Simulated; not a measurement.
Series InH2X: binding per atom (eV) at several levels, gas phase, relaxed structures. Core potentials for I, In in the def2 sets, no spin–orbit coupling. Binding counts from free atoms in the multiplicity of their measured ground term, without zero-point energy. The structures are stationary points that may keep the symmetry of their start. Correlated methods freeze inner cores and use unrestricted references for open shells.

| species | state | geometry | PBE-D4/def2-SVP | PBE-D4/def2-TZVP | r2SCAN-D4/def2-TZVP | PBE0-D4/def2-TZVP | MP2/def2-TZVP | CCSD(T)/def2-TZVPP |
| --- | --- | --- | --- | --- | --- | --- | --- | --- |
| InH2F | singlet | PBE0-D4/def2-TZVP | 2.33 | 2.37 | 2.39 | 2.31 | 2.29 | 2.34 |
| InH2I | singlet | r2SCAN-D4/def2-TZVP | 1.87 | 1.90 | 1.94 | 1.91 | 1.83 | 1.91 |
| InH2Br | singlet | r2SCAN-D4/def2-TZVP | 1.99 | 2.02 | 2.08 | 2.03 | 1.95 | 2.04 |
| InH2Cl | singlet | PBE0-D4/def2-TZVP | 2.10 | 2.12 | 2.18 | 2.13 | 2.04 | 2.13 |
| InH2(OH) (InOH3) | singlet | PBE-D4/def2-TZVP | 2.57 | 2.61 | 2.60 | 2.54 | 2.50 | 2.57 |
| InH2(CN) (CH2InN) | singlet | PBE-D4/def2-TZVP | 3.43 | 3.44 | 3.31 | 3.32 | 3.29 | 3.26 |
| InH2(NCS) (CH2InNS) | singlet | r2SCAN-D4/def2-SVP | 3.52 | 3.52 | 3.39 | 3.38 | 3.31 | 3.24 |
| InH2(NCO) (CH2InNO) | singlet | PBE0-D4/def2-SVP | 3.93 | 3.90 | 3.75 | 3.74 | 3.69 | 3.60 |
| InH2(NH2) (InNH4) | singlet | B3LYP-D4/def2-TZVP | 2.59 | 2.63 | 2.60 | 2.58 | 2.46 | 2.57 |
| InH2(CCH) (C2H3In) | singlet | PBE-D4/def2-TZVP | 3.47 | 3.48 | 3.41 | 3.41 | 3.35 | 3.35 |
| InH2(SiH3) (InSiH5) | singlet | PBE-D4/def2-TZVP | 2.35 | 2.37 | 2.42 | 2.38 | 2.25 | 2.39 |
| InH2Me (CH5In) | singlet | PBE0-D4/def2-TZVP | 2.91 | 2.92 | 2.93 | 2.92 | 2.79 | 2.90 |
| InH2(CF3) (CH2F3In) | singlet | PBE0-D4/def2-SVP | 3.36 | 3.29 | 3.19 | 3.16 | 3.15 | 3.07 |
| InH2(OMe) (CH5InO) | singlet | B3LYP-D4/def2-TZVP | 3.19 | 3.19 | 3.16 | 3.13 | 3.04 | 3.09 |

Cost: 192 timed runs behind this (inputs of 4 to 8 atoms) took 0.25 s to 7.3 min of wall time each (median 2.1 s), on 4 threads of Arm Neoverse V1 or Arm Neoverse V2. For example: PBE-D4/def2-SVP single point (14 runs, 4 to 8 atoms), 0.25 to 0.6 s each; r2SCAN-D4/def2-TZVP single point (42 runs, 4 to 8 atoms), 0.9 to 13 s each; r2SCAN-D4/def2-TZVP relaxation (2 runs, 4 atoms), 3.7 to 4.6 s each; CCSD(T)/def2-TZVPP single point (26 runs, 4 to 8 atoms), 2.2 s to 7.3 min each. Each time covers all that its run computed. The hosts were shared, and the program was a development build.
